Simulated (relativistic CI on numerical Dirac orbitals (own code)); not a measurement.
**One change at a time: Bk88+**

Base calculation: Dirac-Coulomb-Breit CI, KLI orbitals optimised for each configuration, a model potential for QED, unscaled Slater integrals.

Configurations in the expansion (outside the closed core 1s2): 2s2 2p5, 2s 2p6, 2s2 2p4 3s, 2s2 2p4 3p, 2s2 2p4 3d, 2p6 3s, 2p6 3p, 2p6 3d, 2s 2p5 3s, 2s 2p5 3p, 2s 2p5 3d, 2s2 2p4 4s, 2s2 2p4 4p, 2s2 2p4 4d, 2s2 2p4 4f, 2s2 2p3 3s2, 2s2 2p3 3s 3p, 2s2 2p4 5s, 2s2 2p3 3s 3d, 2s2 2p4 5p, 2s2 2p3 3p2, 2s2 2p4 5d, 2s2 2p4 5f, 2s2 2p4 5g, 2s2 2p3 3p 3d, 2s 2p5 4s, 2s 2p4 3s2, 2s2 2p3 3d2, 2s 2p5 4p, 2s 2p5 4d, 2s 2p5 4f, 2s 2p4 3s 3p, 2s 2p4 3s 3d, 2s 2p4 3p2, 2s 2p4 3p 3d, 2s 2p5 5s. Levels of other configurations are missing.

Variants: (1) P86 correlation estimate; (2) configuration mixing switched off. Shifts of the energy above 2s2 2p5 2P°_3/2, in eV, for the lowest level and the first level of each name with at least 55 % of one term (blank where a level changes its place among those of its configuration and J or its character, or is not in the variant):

| Level | Base | Δ(1) | Δ(2) |
| --- | --- | --- | --- |
| 2s2 2p5 2P°_3/2 | 0.0 | 0.0 | 0.0 |
| 2s2 2p5 2P°_1/2 | 5105.9 | 0.0 | -1.3 |
| 2s 2p6 2S_1/2 | 5858.3 | 0.0 | -0.2 |
| 2s2 2p4 3s 4P_5/2 | 14409.7 | +1.2 | -0.6 |
| 2s2 2p4 3s 2P_3/2 | 14426.3 | +1.2 | -0.6 |
| 2s2 2p4 3s 2S_1/2 | 14509.6 | +1.2 | +0.9 |
| 2s2 2p4 3p 2P°_1/2 | 14719.3 | +1.2 | +0.8 |
| 2s2 2p4 3p 4D°_7/2 | 16083.2 | +1.2 | -1.1 |
| 2s2 2p4 3d 2D_3/2 | 16386.2 | +1.1 | +0.5 |
| 2s2 2p4 3d 4F_9/2 | 16597.0 | +1.1 | -1.7 |
| 2s2 2p4 3d 2P_1/2 | 16618.4 | +1.1 | -1.9 |
| 2s2 2p4 3s 4P_3/2 | 19546.1 | +1.2 | -0.7 |
| 2s2 2p4 3s 2P_1/2 | 19560.2 | +1.2 | -1.0 |
| 2s2 2p4 3s 2D_5/2 | 19563.0 | +1.2 | -1.1 |
| 2s2 2p4 3s 2D_3/2 | 19574.2 | +1.2 | -0.8 |
| 2s 2p5 3s 4P°_5/2 | 20191.0 | +1.2 | -0.9 |
| 2s 2p5 3s 2P°_3/2 | 20234.6 | +1.2 | -1.6 |
| 2s 2p5 3s 2P°_1/2 | 20332.5 | +1.2 | -0.4 |
| 2s 2p5 3p 2D_3/2 | 20541.7 | +1.2 | -1.7 |
| 2s2 2p4 4s 4P_5/2 | 21037.8 | +1.4 | -2.7 |
| 2s2 2p4 4s 2P_3/2 | 21043.8 | +1.4 | -3.2 |
| 2s2 2p4 4s 2S_1/2 | 21135.1 | +1.4 | -2.9 |

At this charge energies of transitions that change n are usually good to better than 1 %, and those within a shell (Δn = 0) to a few per cent.

Ionisation energy from the two ground configurations alone: base 28820.4 eV. The NIST ASD value (theoretical) is 28800 eV.

LS names give the leading component of a level, which can be under half, so a name can repeat, a term be missing and a line seem to break the LS rules.

Cost: 3 timed runs behind this needed 4 to 4.1 s of wall time each, on one thread (processor not recorded).
